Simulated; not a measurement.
Reactions of H$_{7}$NOSi$_{2}$ (`N[SiH](O)[SiH3]`).

Gas-phase electronic energies from the program, PBE0-D4/def2-TZVP geometries. CCSD(T)/CBS is the MP2 limit (def2-TZVPP, def2-QZVPP) plus CCSD(T) − MP2 in def2-TZVPP, frozen cores. This one scheme is used for every species. Functionals use def2-TZVPP. def2 core potentials past Kr. For Ge, In outer-core shells are correlated without core-valence functions, which leaves a few kJ/mol of doubt a bond. Scalar relativity is left out up to krypton. One conformer a species, not always the lowest.

| reaction | PBE-D4 (kJ/mol) | MP2/CBS(def2) (kJ/mol) | B2PLYP (kJ/mol) | CCSD(T)/CBS(def2) (kJ/mol) |
| --- | --- | --- | --- | --- |
| `N[SiH](O)[SiH3]` + `[SiH3][O][GeH2][O][SiH3]` → `N[Si](O)([SiH3])O[SiH3]` + `[SiH3][O][GeH3]` | -76 | -77 | -76 | -78 |
| `N[SiH](O)[SiH3]` + HCl → `N[SiH]([SiH3])Cl` + H₂O | -16 | -16 | -6 | -12 |
| `N[SiH](O)[SiH3]` + `C=N` → `C=N[SiH](N)[SiH3]` + H₂O | 51 | 51 | 60 | 55 |
| `N[SiH](O)[SiH3]` → `N[SiH2]O[SiH3]` | -83 | -119 | -117 | -112 |
| `N[SiH](O)[SiH3]` + `C=[CH][In]([F])[F]` → `C=C[Si](N)(O)[SiH3]` + `[F][InH][F]` | -24 | -16 | -17 | -18 |
| `N[SiH](O)[SiH3]` + `C=C=C=[N][AlH2]` → `N[Si](O)([AlH2])[SiH3]` + `C=C=C=N` | 110 | 143 | 140 | 127 |
| `N[SiH](O)[SiH3]` → `N[Si]O` + SiH₄ | 125 | 131 | 110 | 123 |
| `N[SiH](O)[SiH3]` + `C=N[Si](O)(F)Cl` → `C=N[SiH](N)O` + `O[Si](F)([SiH3])Cl` | -7 | -7 | -7 | -7 |
| `N[SiH](O)[SiH3]` + PH₃ → `O[SiH]([SiH3])P` + NH₃ | 24 | 37 | 43 | 37 |
| `N[SiH](O)[SiH3]` + H₂S → `O[SiH]([SiH3])S` + NH₃ | -13 | -8 | -2 | -5 |

Largest T1 diagnostic: 0.017, for `[F][InH][F]`.

Wall-clock times of runs on species here (2 to 15 atoms): PBE-D4/def2-TZVPP single point (26 runs), 0.2 to 4.1 s each on 2 to 8 threads, plus one NVIDIA H100 GPU for 2 of the runs; PBE0-D4/def2-TZVP vibrational analysis (20 runs), 0.8 s to 3.4 min each on 2 to 8 threads. They ran on various AMD EPYC, Arm Neoverse and Intel Xeon processors (where recorded). Some hosts and some GPUs were shared, so the times are rough. The program was a development build.
